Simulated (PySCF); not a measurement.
## SMILES [SiH3]c1ccc(C#N)nn1, C5H5N3Si

Geometry:
```
atom   x (Å)   y (Å)   z (Å)
  N1  -4.298   0.931  -0.631
  C2  -3.179   0.704  -0.537
  C3  -1.801   0.411  -0.364
  C4  -1.317   0.011   0.891
  C5   0.032  -0.255   0.972
  C6   0.808  -0.110  -0.184
 Si7   2.679  -0.410  -0.266
  N8   0.253   0.273  -1.329
  N9  -1.007   0.529  -1.426
 H10  -1.983  -0.080   1.737
 H11   0.490  -0.572   1.898
 H12   2.992  -0.924  -1.590
 H13   3.338   0.866   0.017
 H14   2.992  -1.375   0.792
```

Theory: PySCF, GIAO KT3/cc-pVDZ magnetisability, non-relativistic, IEF-PCM dimethylsulfoxide. Geometry: GFN2-xTB.

Question: What are the magnetisability and the molar susceptibility?

Answer: Isotropic -1116 × 10⁻³⁰ J/T², or -67.2 × 10⁻⁶ cm³/mol; principal values -1711, -827, -812 × 10⁻³⁰ J/T², anisotropy 892 × 10⁻³⁰ J/T² (root of half the summed squared differences of the principal values). The susceptibility is in cgs units.

Question: Split it along the inertial axes a, b, c into diamagnetic and paramagnetic parts about the centre of mass, with the quadrupole moment.

Answer: 
| axis | χ (10⁻⁶ cm³/mol) | diamagnetic (10⁻⁶ cm³/mol) | paramagnetic (10⁻⁶ cm³/mol) | summed x² of all electrons (Å²) | quadrupole Θ (D Å) |
| --- | --- | --- | --- | --- | --- |
| a | -49.5 | -325.2 | 275.6 | 386.1 | -14.30 |
| b | -49.2 | -1701.5 | 1652.4 | 61.6 | +7.84 |
| c | -103.0 | -1899.4 | 1796.4 | 15.0 | +6.46 |

Anisotropies 2χaa − χbb − χcc = +53.2 and 2χbb − χaa − χcc = +54.2 × 10⁻⁶ cm³/mol. Θ is traceless in Buckingham's convention.

The PySCF run behind this (14 atoms in its input) took 42 s (wall time) on one thread of Arm Neoverse N1, with a peak memory of 0.62 GiB. The host was shared, so the time is rough.
